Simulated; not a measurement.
The numbers below are computed, except where a source is named.
Question: These are the eigenvalues of the occupied orbitals of an atom or ion with whole-number occupations (hartree). Code: a radial shooting solver on a logarithmic mesh with Libxc functionals. Model: scalar-relativistic Kohn-Sham, r2SCAN, spin-polarised, spherical densities, finite nucleus; meta-GGA in the generalised Kohn-Sham scheme; Fermi nuclear charge, rms radius of each element as measured or else 0.836 A^(1/3) + 0.57 fm.

1s up: -7992.558
1s down: -7992.558
2s up: -1667.269
2s down: -1667.268
2p up: -1208.485
2p down: -1208.485
3s up: -452.9774
3s down: -452.9771
3p up: -331.1672
3p down: -331.1670
3d up: -264.0196
3d down: -264.0194
4s up: -133.1581
4s down: -133.1577
4p up: -93.78450
4p down: -93.78412
4d up: -68.19712
4d down: -68.19670
4f up: -45.38918
4f down: -45.38877
5s up: -36.51020
5s down: -36.50905
5p up: -23.34754
5p down: -23.34668
5d up: -13.83518
5d down: -13.83422
6s up: -7.66866
6s down: -7.66611
5f up: -5.22614
5f down: -5.22482
6p up: -3.86865
6p down: -3.86767
6d up: -1.17921
6d down: -1.17566
7s up: -0.93926
7s down: -0.92055
7p up: -0.24760
7p down: -0.21907

Which element is it, and in what charge state? The configuration may be excited. Open shells, if any, are filled with parallel spins first.

Answer: Z = 117, tennessine, charge 0: Ts in [Rn] 5f14 6d10 7s2 7p5. The list shows which subshells hold electrons but not how many an open one holds; the 1s level, -7992.6 hartree, gives Z - s = 126.4 by -(Z - s)^2/2, which with screening and relativity narrows Z to a few neighbours, and the depths of the outer levels then fix element, charge and occupations together.

Run time: the run behind this needed 0.44 s on one thread (processor not recorded).
